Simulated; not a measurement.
Results of a calculation; reference values are marked as such.
The bohrium ion Bh+, configuration [Rn] 5f14 6d4 7s2. Level of theory: Dirac Kohn-Sham, PW91, spin-unpolarised, spherical densities, finite nucleus; open shells fill j = l - 1/2 first; Fermi nuclear charge, rms radius 5.97 fm (estimated from 0.836 A^(1/3) + 0.57 fm) (a radial shooting solver on a logarithmic mesh with Libxc functionals).

Unscreened Slater integrals over Kohn-Sham orbitals (cm^-1). Large and small components are both included. Empty in this configuration: 6d5/2.

\begin{tabular}{lr}
integral & value \\ \hline
F0(6d3/2,6d3/2) & 99799 \\
F2(6d3/2,6d3/2) & 52306 \\
F0(6d3/2,7s1/2) & 81748 \\
G2(6d3/2,7s1/2) & 29040 \\
F0(6d3/2,5f7/2) & 125780 \\
F2(6d3/2,5f7/2) & 37628 \\
G3(6d3/2,5f7/2) & 13109 \\
G5(6d3/2,5f7/2) & 10218 \\
F0(6d3/2,5f5/2) & 126180 \\
F2(6d3/2,5f5/2) & 36674 \\
G1(6d3/2,5f5/2) & 14581 \\
G3(6d3/2,5f5/2) & 12195 \\
F0(6d3/2,6d5/2) & 96102 \\
F2(6d3/2,6d5/2) & 50091 \\
G2(6d3/2,6d5/2) & 49868 \\
G4(6d3/2,6d5/2) & 32978 \\
F0(7s1/2,7s1/2) & 72805 \\
F0(7s1/2,5f7/2) & 92733 \\
G3(7s1/2,5f7/2) & 4191.8 \\
F0(7s1/2,5f5/2) & 92916 \\
G3(7s1/2,5f5/2) & 4022.7 \\
F0(7s1/2,6d5/2) & 79957 \\
G2(7s1/2,6d5/2) & 31818 \\
F0(5f7/2,5f7/2) & 235520 \\
F2(5f7/2,5f7/2) & 118740 \\
F4(5f7/2,5f7/2) & 78514 \\
F6(5f7/2,5f7/2) & 58072 \\
F0(5f7/2,5f5/2) & 238580 \\
F2(5f7/2,5f5/2) & 120270 \\
F4(5f7/2,5f5/2) & 79554 \\
G2(5f7/2,5f5/2) & 119970 \\
G4(5f7/2,5f5/2) & 79390 \\
G6(5f7/2,5f5/2) & 58741 \\
F0(5f7/2,6d5/2) & 118080 \\
F2(5f7/2,6d5/2) & 32781 \\
F4(5f7/2,6d5/2) & 15976 \\
G1(5f7/2,6d5/2) & 12472 \\
G3(5f7/2,6d5/2) & 10514 \\
G5(5f7/2,6d5/2) & 8267.7 \\
F0(5f5/2,5f5/2) & 241760 \\
F2(5f5/2,5f5/2) & 121980 \\
F4(5f5/2,5f5/2) & 80744 \\
F0(5f5/2,6d5/2) & 118410 \\
F2(5f5/2,6d5/2) & 31899 \\
F4(5f5/2,6d5/2) & 15313 \\
G1(5f5/2,6d5/2) & 11309 \\
G3(5f5/2,6d5/2) & 9755.9 \\
G5(5f5/2,6d5/2) & 7730.2 \\
F0(6d5/2,6d5/2) & 92824 \\
F2(6d5/2,6d5/2) & 48469 \\
F4(6d5/2,6d5/2) & 31992 \\
\end{tabular}

The calculation behind this needed 0.22 s (wall time) on one thread (processor not recorded).
